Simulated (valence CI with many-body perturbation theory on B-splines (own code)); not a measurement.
Energy levels of Fr LV

Calculated by configuration interaction combined with many-body perturbation theory (CI+MBPT): five valence electrons over a frozen Dirac-Fock core [Ar] 3d10, radial functions for each j: 11 s, 11 p, 10 d, 8 f, 5 g, 2 h, with the one-electron correlation potential Σ1 (screened to all orders), the two-electron term Σ2, the three-electron term Σ3, Breit, model QED; selected single and double excitations, second order for the rest, scaled by the run's own slope (own B-spline code, finite nucleus).

No measured spectrum was set against this ion. As an estimate, large intervals hold to a few tenths of a per cent, small ones and those within an open d or f shell to about a per cent. Among the levels kept, up to 2100 cm⁻¹ of a level comes from second order outside the variational space, and about a tenth of that is noise between levels of different J, which matters for small intervals.

Levels 46 to 90 of 171, with energies above the lowest level, (4s^2 4p1/2^2 4p3/2) J=3/2. "Leading %" is the weight of the configuration and term that name the level; weights of strongly mixed levels are sums over their largest components and can fall short, so below about 35 % the name and the second component can differ from the true leading terms, or belong to a minority configuration. In the jj column 3d3/2^4 stands for four electrons in 3d with j = 3/2.

```
No.  Configuration  Term     J  E (× 10³ cm⁻¹)  Leading %      g   Second component                     Leading jj
 46        4s4p³4d   ²P°   3/2          5120.7         28  1.338   20 % 4s4p³4d ⁴D°  4s 4p1/2^2 4p3/2 4d5/2 (92 %)
 47        4s4p³4d   ²D°   5/2          5144.8         31  1.092   22 % 4s4p³4d ²F°  4s 4p1/2^2 4p3/2 4d5/2 (91 %)
 48       4s²4p4d²   ²P°   1/2          5236.3         43  0.642  38 % 4s²4p4d² ⁴D°      4s^2 4p1/2 4d3/2^2 (94 %)
 49       4s²4p4d²   ²D°   3/2          5280.7         38  0.788  33 % 4s²4p4d² ⁴F°      4s^2 4p1/2 4d3/2^2 (92 %)
 50       4s²4p²4d    ²D   3/2          5364.4         31  1.190   26 % 4s²4p²4d ⁴P      4s^2 4p3/2^2 4d3/2 (91 %)
 51       4s²4p²4d    ²D   5/2          5372.1         25  1.170   25 % 4s²4p²4d ⁴D      4s^2 4p3/2^2 4d3/2 (93 %)
 52       4s²4p²4d    ⁴P   1/2          5377.7         46  1.676   24 % 4s²4p²4d ²P      4s^2 4p3/2^2 4d3/2 (92 %)
 53       4s²4p²4d    ²F   7/2          5383.8         45  1.106   26 % 4s²4p²4d ²G      4s^2 4p3/2^2 4d3/2 (97 %)
 54       4s²4p4d²   ⁴G°   7/2          5456.5         49  1.013  12 % 4s²4p4d² ²G°  4s^2 4p1/2 4d3/2 4d5/2 (89 %)
 55       4s²4p²4d    ²D   3/2          5473.6         70  0.834   10 % 4s²4p²4d ⁴F      4s^2 4p3/2^2 4d3/2 (95 %)
 56       4s²4p4d²   ²D°   5/2          5474.0         23  1.046  18 % 4s²4p4d² ⁴G°  4s^2 4p1/2 4d3/2 4d5/2 (90 %)
 57       4s²4p4d²   ²H°   9/2          5486.7         46  1.003  26 % 4s²4p4d² ²G°  4s^2 4p1/2 4d3/2 4d5/2 (82 %)
 58       4s²4p4d²   ⁴D°   3/2          5502.8         40  1.149  20 % 4s²4p4d² ²D°  4s^2 4p1/2 4d3/2 4d5/2 (93 %)
 59       4s²4p4d²   ⁴P°   1/2          5515.9         47  1.800  27 % 4s²4p4d² ⁴D°  4s^2 4p1/2 4d3/2 4d5/2 (96 %)
 60       4s²4p²4d    ²F   7/2          5627.9         51  1.238   38 % 4s²4p²4d ⁴D      4s^2 4p3/2^2 4d5/2 (98 %)
 61       4s²4p²4f   ⁴G°   7/2          5636.0         22  1.055  14 % 4s²4p4d² ²F°  4s^2 4p1/2 4d3/2 4d5/2 (49 %)
 62       4s²4p²4d    ⁴F   9/2          5637.9         63  1.246   36 % 4s²4p²4d ²G      4s^2 4p3/2^2 4d5/2 (99 %)
 63       4s²4p²4f   ⁴G°   5/2          5640.1         27  1.009  22 % 4s²4p²4f ²D°  4s^2 4p1/2 4p3/2 4f5/2 (67 %)
 64       4s²4p²4f   ²G°   7/2          5647.5         54  0.964  17 % 4s²4p²4f ⁴G°  4s^2 4p1/2 4p3/2 4f5/2 (79 %)
 65       4s²4p²4f   ²F°   5/2          5656.8         16  0.987  16 % 4s²4p²4f ⁴G°  4s^2 4p1/2 4p3/2 4f5/2 (48 %)
 66       4s²4p²4f   ⁴F°   3/2          5664.8         64  0.606  14 % 4s²4p²4f ²D°  4s^2 4p1/2 4p3/2 4f5/2 (92 %)
 67       4s²4p²4d    ²P   1/2          5681.7         56  1.215   26 % 4s²4p²4d ²S      4s^2 4p3/2^2 4d5/2 (95 %)
 68       4s²4p4d²   ⁴D°   3/2          5705.4         21  1.238  21 % 4s²4p4d² ²P°  4s^2 4p1/2 4d3/2 4d5/2 (80 %)
 69       4s²4p²4f   ⁴G°   9/2          5728.9         41  1.073  24 % 4s²4p²4f ²H°  4s^2 4p1/2 4p3/2 4f5/2 (57 %)
 70       4s²4p²4f   ²F°   5/2          5735.6         40  1.029  16 % 4s²4p²4f ⁴F°  4s^2 4p1/2 4p3/2 4f5/2 (69 %)
 71       4s²4p²4f   ⁴D°   7/2          5736.1         48  1.206  15 % 4s²4p²4f ⁴G°  4s^2 4p1/2 4p3/2 4f7/2 (71 %)
 72       4s²4p²4f   ²D°   3/2          5757.8         44  1.013  27 % 4s²4p²4f ⁴D°  4s^2 4p1/2 4p3/2 4f5/2 (86 %)
 73       4s²4p²4f   ²P°   1/2          5771.0         60  0.414  37 % 4s²4p²4f ⁴D°  4s^2 4p1/2 4p3/2 4f5/2 (96 %)
 74       4s²4p²4d    ²D   5/2          5773.4         75  1.203   16 % 4s²4p²4d ⁴D      4s^2 4p3/2^2 4d5/2 (99 %)
 75       4s²4p²4f   ⁴F°   9/2          5781.2         44  1.217  24 % 4s²4p²4f ²G°  4s^2 4p1/2 4p3/2 4f7/2 (84 %)
 76       4s²4p²4f   ²D°   5/2          5796.6         40  1.218  37 % 4s²4p²4f ⁴D°  4s^2 4p1/2 4p3/2 4f7/2 (92 %)
 77       4s²4p²4f   ²F°   7/2          5811.6         56  1.105  18 % 4s²4p²4f ⁴F°  4s^2 4p1/2 4p3/2 4f7/2 (93 %)
 78       4s²4p²4f   ²G°   9/2          5820.6         41  1.118  18 % 4s²4p²4f ²H°  4s^2 4p1/2 4p3/2 4f7/2 (59 %)
 79       4s²4p4d²   ⁴D°   7/2          5820.9         25  1.179  20 % 4s²4p²4f ²F°  4s^2 4p1/2 4p3/2 4f5/2 (38 %)
 80       4s²4p²4f   ²H°  11/2          5822.8         62  1.151  36 % 4s²4p²4f ⁴G°  4s^2 4p1/2 4p3/2 4f7/2 (98 %)
 81       4s²4p²4d    ²P   3/2          5852.7         44  1.198   26 % 4s²4p²4d ²D      4s^2 4p3/2^2 4d5/2 (96 %)
 82       4s²4p²4f   ²F°   5/2          5873.8         39  1.041  32 % 4s²4p²4f ²D°  4s^2 4p1/2 4p3/2 4f7/2 (82 %)
 83       4s²4p²4f   ²P°   3/2          5877.1         40  1.191  29 % 4s²4p²4f ²D°  4s^2 4p1/2 4p3/2 4f7/2 (76 %)
 84       4s²4p²4d    ²D   5/2          5893.1         52  1.179   19 % 4s²4p²4d ⁴P      4s^2 4p3/2^2 4d5/2 (94 %)
 85            4p⁵   ²P°   3/2          5977.0         79  1.293    7 % 4s4p³4d ²P°         4p1/2^2 4p3/2^3 (79 %)
 86       4s²4p4d²   ²H°   9/2          6025.6         23  1.089  18 % 4s²4p4d² ⁴G°      4s^2 4p1/2 4d5/2^2 (69 %)
 87       4s²4p4d²   ⁴D°   7/2          6028.1         18  1.174  18 % 4s²4p4d² ²F°      4s^2 4p1/2 4d5/2^2 (61 %)
 88       4s²4p4d²   ²F°   5/2          6028.4         35  1.052  20 % 4s²4p4d² ²D°      4s^2 4p1/2 4d5/2^2 (82 %)
 89       4s²4p4d²   ²P°   3/2          6029.9         20  1.237  20 % 4s²4p4d² ²D°      4s^2 4p1/2 4d5/2^2 (75 %)
 90       4s²4p4d²   ²P°   1/2          6093.9         66  0.653  19 % 4s²4p4d² ⁴D°      4s^2 4p1/2 4d5/2^2 (93 %)
```

Where two levels of one J and parity lie close, their mixing, g and order are uncertain.

Cost: the calculation behind this took 3.7 min of wall time on one thread of Intel Xeon 6975P-C (Granite Rapids). The host was shared with other jobs.
